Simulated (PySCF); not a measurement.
Isomers of [C8H13S]+ (charge +1), one GFN2-xTB conformer each. Single-point energies are computed at PBE0/pcSseg-1 (PySCF, gas phase, no added dispersion term), electronic only.

| SMILES | GFN2-xTB relative energy (kJ/mol) |
| --- | --- |
| CSC1=C[CH+][C@H](C)CC1 | 0.0 |
| C#C[C@@H]1C[C@H](C)C[S@+]1C | 115.0 |
| CC(=S)C[C+]1CCCC1 | 41.1 |
| C#C[C@@]1(C)CC[S@+](C)C1 | 117.4 |
| C=C[C+](C)/C=C/SCC | 114.0 |
| C=C[C+](C)/C=C\SCC | 110.0 |

Conformers: `[CH3:1][S:2][C:3]1=[CH:4][CH+:5][C@H:6]([CH3:7])[CH2:8][CH2:9]1` (charge +1) with C1–S2–C3–C4 -177°, C3–C4–C5–C6 4°, C4–C5–C6–C7 147°, C5–C6–C8–C9 -50°, C6–C8–C9–C3 53°; `[CH:1]#[C:2][C@@H:3]1[CH2:4][C@H:5]([CH3:6])[CH2:7][S@+:8]1[CH3:9]` (charge +1) with C2–C3–C4–C5 -161°, C3–C4–C5–C6 171°, C4–C5–C7–S8 -38°, C5–C7–S8–C9 116°; `[CH3:1][C:2](=[S:3])[CH2:4][C+:5]1[CH2:6][CH2:7][CH2:8][CH2:9]1` (charge +1) with C1–C2–C4–C5 -149°, C2–C4–C5–C6 104°, C4–C5–C6–C7 -153°, C5–C6–C7–C8 -28°, C6–C7–C8–C9 32°, C7–C8–C9–C5 -24°; `[CH:1]#[C:2][C@@:3]1([CH3:4])[CH2:5][CH2:6][S@+:7]([CH3:8])[CH2:9]1` (charge +1) with C2–C3–C5–C6 69°, C3–C5–C6–S7 40°, C5–C6–S7–C8 85°, C6–S7–C9–C3 -10°; `[CH2:1]=[CH:2][C+:3]([CH3:4])/[CH:5]=[CH:6]/[S:7][CH2:8][CH3:9]` (charge +1) with C1–C2–C3–C4 -1°, C2–C3–C5–C6 -179°, C5–C6–S7–C8 -179°, C6–S7–C8–C9 179°; `[CH2:1]=[CH:2][C+:3]([CH3:4])/[CH:5]=[CH:6]\[S:7][CH2:8][CH3:9]` (charge +1) with C1–C2–C3–C4 -6°, C2–C3–C5–C6 -178°, C5–C6–S7–C8 177°, C6–S7–C8–C9 -75°.

Problem. What does PBE0/pcSseg-1 give for the same structures?

Solution. 
```
                     SMILES  PBE0/pcSseg-1 E (Eh)  PBE0/pcSseg-1 (kJ/mol)  GFN2-xTB (kJ/mol)  point group
     CSC1=C[CH+][C@H](C)CC1            -710.02777                     0.0                0.0           C1
         C=C[C+](C)/C=C/SCC            -709.99720                    80.3              114.0      near Cs
         C=C[C+](C)/C=C\SCC            -709.99364                    89.6              110.0           C1
          CC(=S)C[C+]1CCCC1            -709.98579                   110.2               41.1           C1
   C#C[C@@]1(C)CC[S@+](C)C1            -709.96737                   158.6              117.4           C1
C#C[C@@H]1C[C@H](C)C[S@+]1C            -709.96563                   163.1              115.0           C1
```

Both levels put the same isomer lowest; measured from each level's own lowest isomer, the values differ by up to 69.1 kJ/mol (CC(=S)C[C+]1CCCC1: 41.1 against 110.2). Neighbours under 21 kJ/mol apart (C=C[C+](C)/C=C/SCC and C=C[C+](C)/C=C\SCC; C=C[C+](C)/C=C\SCC and CC(=S)C[C+]1CCCC1; C#C[C@@]1(C)CC[S@+](C)C1 and C#C[C@@H]1C[C@H](C)C[S@+]1C) can change places with a better method, another conformer or zero-point energy. C=C[C+](C)/C=C/SCC and C=C[C+](C)/C=C\SCC are stereoisomers, 9.3 kJ/mol apart in the conformers taken.

Problem. Which frontier levels and rotational constants go with these structures?

Solution. 
```tsv
SMILES	HOMO (eV, PBE0/pcSseg-1)	LUMO (eV)	A, B, C (MHz)
CSC1=C[CH+][C@H](C)CC1	-12.10	-7.61	3667, 750.3, 644.3
C=C[C+](C)/C=C/SCC	-11.34	-7.71	5499, 446.7, 416.4
C=C[C+](C)/C=C\SCC	-11.43	-7.72	4388, 557.0, 521.3
CC(=S)C[C+]1CCCC1	-11.35	-7.56	2528, 891.6, 759.0
C#C[C@@]1(C)CC[S@+](C)C1	-11.72	-4.75	2311, 1056, 953.6
C#C[C@@H]1C[C@H](C)C[S@+]1C	-12.18	-5.16	2121, 1087, 839.1
```

Cost: 6 timed runs behind this (PBE0/pcSseg-1 NMR shielding; inputs of 22 atoms) took 70 s to 1.9 min of wall time each (median 83 s), on one thread of Intel Xeon at 2.7 GHz (where recorded). Some hosts were shared, so the times are rough.
